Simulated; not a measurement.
The program was given this input:
Input:
```yaml
crystal:
  periodic: [false, false, false]
  atoms:
    - {symbol: Cl, position_ang: [-0.94911589, -1.52714720, -1.17575110]}
    - {symbol: Ge, position_ang: [-0.00000000, -0.00000000, 0.00000000]}
    - {symbol: Cl, position_ang: [2.10292203, -0.41368165, 0.14824520]}
    - {symbol: Cl, position_ang: [-0.28957289, 1.91039693, -0.93910666]}
    - {symbol: Cl, position_ang: [-0.86423325, 0.03043192, 1.96661257]}
basis:
  gaussian:
    orbitals: def2-SV_P_.json
hamiltonian:
  xc: hf
total_charge: 1
magnetization: {spin_polarized: true, initial_magnetization: 1}
```
The basis file holds def2-SV(P) in the JSON format of the Basis Set Exchange. The GeCl₄ cation is held at a regular tetrahedron, from which it would distort on relaxing (Jahn–Teller effect).

Problem. What total energy does HF/def2-SV(P) give?

Solution. -3912.2737 Eh

Problem. Predict the number of basis functions from HF/def2-SV(P).

Solution. 104

Problem. Predict the <S^2> from HF/def2-SV(P).

Solution. 0.758

Problem. Roughly what does it cost on one core?

Solution. very roughly 2.7 core-minutes.
